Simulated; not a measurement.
Kinetic energies: the exact non-interacting value of the Kohn-Sham orbitals and orbital-free approximations, in hartree. Species: Rn3+ [Hg] 6p3; Lu+ [Xe] 4f14 6s2. Method: non-relativistic Kohn-Sham, LDA (Slater exchange, Perdew-Wang correlation), spin-polarised, spherical densities, point nucleus; computed with a radial shooting solver on a logarithmic mesh with Libxc functionals. Every spin shell is full or empty, so the densities are truly spherical. Functionals are evaluated on that one density, not self-consistently.

[
 {"functional": "exact", "Rn3+": "21852.5", "Lu+": "13842.7"},
 {"functional": "Thomas-Fermi", "Rn3+": "20870", "Lu+": "13169"},
 {"functional": "von Weizsacker", "Rn3+": "7545.5", "Lu+": "5104.5"},
 {"functional": "TF + vW", "Rn3+": "28415", "Lu+": "18274"},
 {"functional": "TF + vW/9", "Rn3+": "21708", "Lu+": "13737"},
 {"functional": "TF + vW/5", "Rn3+": "22379", "Lu+": "14190"},
 {"functional": "LC94", "Rn3+": "21860", "Lu+": "13836"},
 {"functional": "APBEK", "Rn3+": "21865", "Lu+": "13840"},
 {"functional": "Perdew 92", "Rn3+": "21710", "Lu+": "13738"},
 {"functional": "Pearson", "Rn3+": "21677", "Lu+": "13713"},
 {"functional": "LKT", "Rn3+": "25236", "Lu+": "16139"},
 {"functional": "PG1", "Rn3+": "24488", "Lu+": "15633"},
 {"functional": "DePristo-Kress", "Rn3+": "21811", "Lu+": "13807"},
 {"functional": "Ernzerhof", "Rn3+": "21752", "Lu+": "13768"}
]

Two timed runs behind this needed 0.32 s of wall time each, on one thread (processor not recorded).
